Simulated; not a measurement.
Task: These are the eigenvalues of the occupied orbitals of an atom or ion with whole-number occupations (hartree). All-electron calculation, scalar-relativistic Kohn-Sham, PBE, spin-unpolarised, spherical densities, finite nucleus; Fermi nuclear charge, rms radius of each element as measured or else 0.836 A^(1/3) + 0.57 fm. Program: a radial shooting solver on a logarithmic mesh with Libxc functionals.

| orbital | eigenvalue |
|---|---|
| 1s | -5374.927 |
| 2s | -1044.398 |
| 2p | -835.9393 |
| 3s | -272.6305 |
| 3p | -215.9631 |
| 3d | -173.7050 |
| 4s | -74.35819 |
| 4p | -55.91972 |
| 4d | -39.81480 |
| 4f | -23.63489 |
| 5s | -18.51572 |
| 5p | -12.57719 |
| 5d | -7.02224 |
| 6s | -3.96094 |
| 6p | -2.52049 |
| 5f | -1.94025 |

Which element is it, and in what charge state? The configuration may be excited.

Result: Z = 101, mendelevium, charge +4: Md4+ in [Rn] 5f11. The list shows which subshells hold electrons but not how many an open one holds; the 1s level, -5374.9 hartree, gives Z - s = 103.7 by -(Z - s)^2/2, which with screening and relativity narrows Z to a few neighbours, and the depths of the outer levels then fix element, charge and occupations together.

The run behind this took 0.22 s of wall time on one thread (processor not recorded).
